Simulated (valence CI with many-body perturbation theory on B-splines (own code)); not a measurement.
E1 line list for Th⁸²⁺

Calculated by valence CI with perturbative core correlation (CI+MBPT): six valence electrons over a frozen Dirac-Fock core [He], a basis of 9 s, 9 p, 8 d, 6 f, 3 g, 1 h functions for each j, with the one-electron correlation potential Σ1, the two-electron term Σ2, the three-electron term Σ3, Breit, model QED; selected CI, second order for the rest, scaled by the run's own slope (own B-spline code, finite nucleus).

No measured spectrum was set against this ion. As an estimate, large intervals hold to a few tenths of a per cent, small ones and those within an open d or f shell to about a per cent. Among the levels kept, up to 1900 cm⁻¹ of a level comes from second order outside the variational space, and about a tenth of that is noise between levels of different J, which matters for small intervals.

Lines 51 to 100 of 229 in falling wavelength, among levels below 17183 eV, chosen from the strongest by gf and those to the six lowest levels. Wavelengths and rates use the calculated energies. Electric multipoles are in the length gauge with retardation, E1 and E2 with the static RPA response of the core. Weak lines are less certain than strong ones. Lines between different terms over intervals too small for the method are left out, as are lines whose strength nearly cancels. The highest levels of a list are the least certain.

Levels are named by their leading jj configuration (3d3/2^4 stands for four electrons in 3d with j = 3/2), which in mixed levels can hold well under half, so a name can repeat and another be missing. Letters in brackets count levels of one name in rising energy.

```
λ vac (Å)                               Upper                               Lower   A (s⁻¹)  S (a.u.)
    29.88      (2s 2p1/2^2 2p3/2^2 3p1/2) J=3  (2s^2 2p1/2 2p3/2^2 3p1/2) J=2 [b]  1.71e+10  1.58e-03
    29.82  (2s 2p1/2^2 2p3/2^2 3p1/2) J=2 [a]  (2s^2 2p1/2 2p3/2^2 3p1/2) J=2 [b]  1.23e+10  8.03e-04
    29.14      (2s^2 2p1/2^2 2p3/2 3d5/2) J=3      (2s^2 2p1/2^2 2p3/2 3p3/2) J=3  8.19e+10  7.00e-03
    28.01      (2s^2 2p1/2^2 2p3/2 3d5/2) J=1      (2s^2 2p1/2^2 2p3/2 3p3/2) J=1  2.31e+11  7.52e-03
    26.87         (2s 2p1/2^2 2p3/2^2 3s) J=3         (2s^2 2p1/2 2p3/2^2 3s) J=3  2.84e+10  1.91e-03
    26.15  (2s 2p1/2^2 2p3/2^2 3p1/2) J=1 [a]      (2s^2 2p1/2 2p3/2^2 3p1/2) J=0  2.89e+10  7.65e-04
    26.00      (2s 2p1/2^2 2p3/2^2 3p1/2) J=3      (2s^2 2p1/2 2p3/2^2 3p1/2) J=3  3.07e+10  1.86e-03
    25.96  (2s 2p1/2^2 2p3/2^2 3p1/2) J=2 [a]      (2s^2 2p1/2 2p3/2^2 3p1/2) J=3  7.12e+09  3.08e-04
    25.60         (2s 2p1/2^2 2p3/2^2 3s) J=3     (2s^2 2p1/2 2p3/2^2 3s) J=2 [a]  2.97e+10  1.72e-03
    25.31     (2s 2p1/2^2 2p3/2^2 3s) J=2 [a]     (2s^2 2p1/2 2p3/2^2 3s) J=2 [b]  2.49e+10  9.98e-04
    25.24      (2s 2p1/2^2 2p3/2^2 3p1/2) J=3  (2s^2 2p1/2 2p3/2^2 3p1/2) J=2 [a]  2.48e+10  1.38e-03
    25.20  (2s 2p1/2^2 2p3/2^2 3p1/2) J=2 [a]  (2s^2 2p1/2 2p3/2^2 3p1/2) J=2 [a]  3.34e+10  1.32e-03
    24.83  (2s 2p1/2^2 2p3/2^2 3p1/2) J=2 [a]  (2s^2 2p1/2 2p3/2^2 3p1/2) J=1 [a]  5.21e+10  1.97e-03
    24.34     (2s 2p1/2^2 2p3/2^2 3s) J=2 [a]     (2s^2 2p1/2 2p3/2^2 3s) J=1 [a]  3.92e+10  1.39e-03
    23.60     (2s 2p1/2^2 2p3/2^2 3s) J=2 [a]     (2s^2 2p1/2 2p3/2^2 3s) J=2 [a]  1.42e+09  4.59e-05
    23.48     (2s 2p1/2^2 2p3/2^2 3s) J=1 [a]     (2s^2 2p1/2 2p3/2^2 3s) J=1 [b]  6.30e+10  1.21e-03
    23.33     (2s 2p1/2^2 2p3/2^2 3s) J=1 [a]         (2s^2 2p1/2 2p3/2^2 3s) J=0  1.69e+10  3.18e-04
    22.86            (2s 2p1/2^2 2p3/2^3) J=2            (2s^2 2p1/2 2p3/2^3) J=2  6.36e+10  1.88e-03
    22.82  (2s 2p1/2^2 2p3/2^2 3p1/2) J=1 [a]  (2s^2 2p1/2 2p3/2^2 3p1/2) J=1 [b]  7.08e+10  1.25e-03
    22.74      (2s 2p1/2^2 2p3/2^2 3p1/2) J=0  (2s^2 2p1/2 2p3/2^2 3p1/2) J=1 [b]  1.67e+11  9.68e-04
    22.26  (2s 2p1/2^2 2p3/2^2 3p1/2) J=1 [b]  (2s^2 2p1/2 2p3/2^2 3p1/2) J=2 [b]  5.47e+10  8.94e-04
    22.21  (2s 2p1/2^2 2p3/2^2 3p1/2) J=2 [b]  (2s^2 2p1/2 2p3/2^2 3p1/2) J=2 [b]  2.15e+10  5.81e-04
    22.21              (2s 2p1/2 2p3/2^4) J=1                  (2s^2 2p3/2^4) J=0  8.14e+10  1.32e-03
    22.15            (2s 2p1/2^2 2p3/2^3) J=2            (2s^2 2p1/2 2p3/2^3) J=1  7.17e+10  1.92e-03
    21.41         (2s 2p1/2^2 2p3/2^2 3s) J=0     (2s^2 2p1/2 2p3/2^2 3s) J=1 [b]  1.04e+11  5.05e-04
    20.46     (2s 2p1/2^2 2p3/2^2 3s) J=1 [b]     (2s^2 2p1/2 2p3/2^2 3s) J=2 [b]  8.81e+10  1.12e-03
    20.00  (2s 2p1/2^2 2p3/2^2 3p1/2) J=2 [b]      (2s^2 2p1/2 2p3/2^2 3p1/2) J=3  1.44e+11  2.85e-03
    19.82     (2s 2p1/2^2 2p3/2^2 3s) J=1 [b]     (2s^2 2p1/2 2p3/2^2 3s) J=1 [a]  2.63e+10  3.03e-04
    19.72     (2s 2p1/2^2 2p3/2^2 3s) J=2 [b]         (2s^2 2p1/2 2p3/2^2 3s) J=3  1.11e+11  2.10e-03
    19.58  (2s 2p1/2^2 2p3/2^2 3p1/2) J=1 [b]  (2s^2 2p1/2 2p3/2^2 3p1/2) J=2 [a]  6.50e+10  7.22e-04
    19.54  (2s 2p1/2^2 2p3/2^2 3p1/2) J=2 [b]  (2s^2 2p1/2 2p3/2^2 3p1/2) J=2 [a]  1.89e+10  3.49e-04
    19.35  (2s 2p1/2^2 2p3/2^2 3p1/2) J=1 [b]  (2s^2 2p1/2 2p3/2^2 3p1/2) J=1 [a]  3.01e+10  3.23e-04
    19.33     (2s 2p1/2^2 2p3/2^2 3s) J=1 [b]     (2s^2 2p1/2 2p3/2^2 3s) J=2 [a]  5.13e+09  5.48e-05
    19.03     (2s 2p1/2^2 2p3/2^2 3s) J=2 [b]     (2s^2 2p1/2 2p3/2^2 3s) J=2 [a]  2.65e+10  4.50e-04
    18.92            (2s 2p1/2^2 2p3/2^3) J=1            (2s^2 2p1/2 2p3/2^3) J=2  1.84e+11  1.85e-03
    18.84               (2p1/2^2 2p3/2^4) J=0              (2s 2p1/2 2p3/2^4) J=1  5.60e+11  1.85e-03
    18.43            (2s 2p1/2^2 2p3/2^3) J=1            (2s^2 2p1/2 2p3/2^3) J=1  4.43e+10  4.11e-04
    10.57      (2s^2 2p1/2^2 2p3/2 3d3/2) J=2      (2s^2 2p1/2^2 2p3/2 3p1/2) J=2  3.70e+12  1.08e-02
    10.57      (2s^2 2p1/2^2 2p3/2 3d3/2) J=2      (2s^2 2p1/2^2 2p3/2 3p1/2) J=1  3.78e+12  1.10e-02
    10.53      (2s^2 2p1/2^2 2p3/2 3p3/2) J=1         (2s^2 2p1/2^2 2p3/2 3s) J=1  8.96e+12  1.55e-02
    10.49      (2s^2 2p1/2^2 2p3/2 3d3/2) J=3      (2s^2 2p1/2^2 2p3/2 3p1/2) J=2  7.65e+12  3.05e-02
    10.44      (2s^2 2p1/2^2 2p3/2 3d3/2) J=1      (2s^2 2p1/2^2 2p3/2 3p1/2) J=2  1.36e+12  2.28e-03
    10.44      (2s^2 2p1/2^2 2p3/2 3d3/2) J=1      (2s^2 2p1/2^2 2p3/2 3p1/2) J=1  6.44e+12  1.08e-02
    10.43      (2s^2 2p1/2^2 2p3/2 3p3/2) J=3         (2s^2 2p1/2^2 2p3/2 3s) J=2  1.12e+13  4.40e-02
    10.42      (2s^2 2p1/2^2 2p3/2 3p3/2) J=1         (2s^2 2p1/2^2 2p3/2 3s) J=2  1.92e+12  3.22e-03
    10.37      (2s^2 2p1/2^2 2p3/2 3d3/2) J=0      (2s^2 2p1/2^2 2p3/2 3p1/2) J=1  7.96e+12  4.38e-03
    10.20      (2s^2 2p1/2^2 2p3/2 3p3/2) J=2         (2s^2 2p1/2^2 2p3/2 3s) J=1  6.17e+12  1.62e-02
    10.10      (2s^2 2p1/2^2 2p3/2 3p3/2) J=2         (2s^2 2p1/2^2 2p3/2 3s) J=2  6.13e+12  1.56e-02
    9.911      (2s^2 2p1/2^2 2p3/2 3p3/2) J=0         (2s^2 2p1/2^2 2p3/2 3s) J=1  1.34e+13  6.43e-03
    8.698      (2s^2 2p1/2^2 2p3/2 3d5/2) J=2      (2s^2 2p1/2^2 2p3/2 3p1/2) J=2  9.78e+09  1.59e-05
```

Time and hardware: the calculation behind this took 4.5 min (wall time) on one thread of Intel Xeon at 2.3 GHz. The host was shared with other jobs, which can slow a run.
